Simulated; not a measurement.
Consider the redistribution: `O=C[SiH2]CS` + `OB[SiH3]` → `O=C[SiH2]BO` + `[SiH3]CS`.

Program: an electronic-structure code. Geometries: PBE0-D4/def2-TZVP. ΔE: electronic, gas phase. CCSD(T)/CBS adds triple-zeta CCSD(T) − MP2 to the extrapolated MP2 energy (def2 sets, frozen cores). Functionals use def2-TZVPP. One conformer a species, not always the lowest.

`O=C[SiH2]CS`:

Z-matrix (Å, degrees):
```
Si
C 1 1.926
C 1 1.869 2 109.4
H 1 1.485 2 108.4 3 -121.9
H 1 1.493 2 105.5 3 121.6
O 2 1.207 1 122.8 3 -2.5
H 2 1.117 1 118.4 3 178.8
S 3 1.817 1 110.6 2 -61.0
H 3 1.093 1 109.7 2 -177.4
H 3 1.091 1 112.5 2 63.4
H 8 1.343 3 96.1 1 63.1
```

`OB[SiH3]`:

Z-matrix (Å, degrees):
```
Si
B 1 2.027
H 1 1.492 2 109.6
H 1 1.488 2 113.7 3 -121.5
H 1 1.492 2 109.6 3 117.0
O 2 1.350 1 119.4 3 121.3
H 2 1.206 1 121.4 3 -58.6
H 6 0.962 2 113.7 1 -180.0
```

`O=C[SiH2]BO`:

```xyz
10

O    -1.899    0.546   -0.169
C    -1.473   -0.586   -0.058
Si    0.428   -0.906    0.094
B     1.280    0.946    0.019
O     0.470    2.006   -0.112
H    -2.210   -1.420   -0.049
H     0.789   -1.829   -1.020
H     0.626   -1.657    1.367
H     2.461    1.147    0.086
H    -0.472    1.753   -0.158
```

`[SiH3]CS`:

Z-matrix (Å, degrees):
```
Si
C 1 1.878
H 1 1.489 2 110.7
H 1 1.484 2 109.8 3 121.0
H 1 1.488 2 108.8 3 -119.4
S 2 1.813 1 111.4 3 177.0
H 2 1.092 1 112.3 3 52.0
H 2 1.093 1 109.3 3 -67.0
H 6 1.343 2 97.3 1 -50.2
```

```json
{"level": "r2SCAN-D4", "ΔE (kcal/mol)": "-3.9"}
{"level": "HF/CBS(def2)", "ΔE (kcal/mol)": "-2.3"}
```

What does CCSD(T)/CBS give? (An estimate is asked.)

The calculation gave: -3.9 kcal/mol. The listed levels differ from it by 0.0, 1.6 kcal/mol.

Largest T1 diagnostic among the species: 0.017.

In def2-TZVPP, CCSD(T) changes the Hartree–Fock value by −1.6 kcal/mol (the triples alone add −0.4 kcal/mol) and MP2 changes it by −1.6 kcal/mol.

CCSD(T)/CBS has its own doubt, a few kJ/mol and more with outer-core shells, so smaller differences from it don't rank the levels.

Wall times of runs on species here (8 to 11 atoms): PBE0-D4/def2-TZVPP single point (4 runs), 1.9 to 3.3 s each on 2 to 4 threads; r2SCAN-D4/def2-TZVPP single point (4 runs), 3.8 to 6 s each on 2 to 4 threads; PBE0-D4/def2-TZVP relaxation (4 runs), 19 to 68 s each on 2 to 4 threads; CCSD(T)/def2-TZVPP single point (4 runs), 23 s to 2.8 min each on 2 to 4 threads; PBE0-D4/def2-TZVP vibrational analysis (2 runs), 57 to 99 s each on 2 threads. They ran on Arm Neoverse V1 or Arm Neoverse V2. The hosts were shared, and the program was a development build.
